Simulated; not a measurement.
All-electron atom: Cd+ in [Kr] 4d10 5s1.

Calculated with a radial shooting solver on a logarithmic mesh with Libxc functionals: Dirac Kohn-Sham, PBE, spin-unpolarised, spherical densities, finite nucleus; Fermi nuclear charge, rms radius 4.6087 fm.

Energy parts (eV):
| part | energy |
|---|---|
| total | -152263.156 |
| kinetic | 159658.654 |
| electron-nucleus | -369012.877 |
| Hartree | 61294.627 |
| exchange-correlation | -4203.561 |

Orbitals (lengths in bohr, moments of r in powers of bohr; r(max) is where P^2 peaks; r(90%) holds 90 % of the orbital's charge):
orbital  occ.  eigenvalue (eV)   r(max)   <1/r>  r(90%)  small-component weight
1s1/2       2        -26516.97  0.01968   50.64  0.0546                3.10e-02
2s1/2       2        -3943.159   0.1114   11.69   0.203                6.51e-03
2p1/2       2        -3671.519  0.08597   11.67   0.182                6.52e-03
2p3/2       4        -3479.056  0.09031   10.94   0.189                6.25e-03
3s1/2       2        -742.1079   0.3240   4.105   0.527                1.85e-03
3p1/2       2        -633.2365   0.3104   4.011   0.526                1.79e-03
3p3/2       4        -598.8656   0.3205   3.832   0.542                1.72e-03
3d3/2       4        -406.2079   0.2642   3.671   0.526                1.60e-03
3d5/2       6        -399.2240   0.2670   3.624   0.531                1.58e-03
4s1/2       2        -114.6792   0.7958   1.580    1.28                4.77e-04
4p1/2       2         -79.7994   0.8291   1.459    1.39                4.18e-04
4p3/2       4         -73.9822   0.8539   1.401    1.43                3.95e-04
4d3/2       4         -20.9327   0.9749   1.071    2.00                2.46e-04
4d5/2       6         -20.2278   0.9856   1.055    2.04                2.40e-04
5s1/2       1         -13.0567    2.236  0.4831    3.93                5.53e-05

The highest occupied level is 5s1/2 at -13.057 eV. The density falls to 0.001 e/bohr^3 at r = 3.86 bohr. Summed over all electrons, <r^2> = 38.35 bohr^2, which gives a Langevin (diamagnetic) susceptibility term of -30.4 x 10^-6 cm^3/mol.

Timing: the run behind this took 0.15 s of wall time on one thread (processor not recorded).
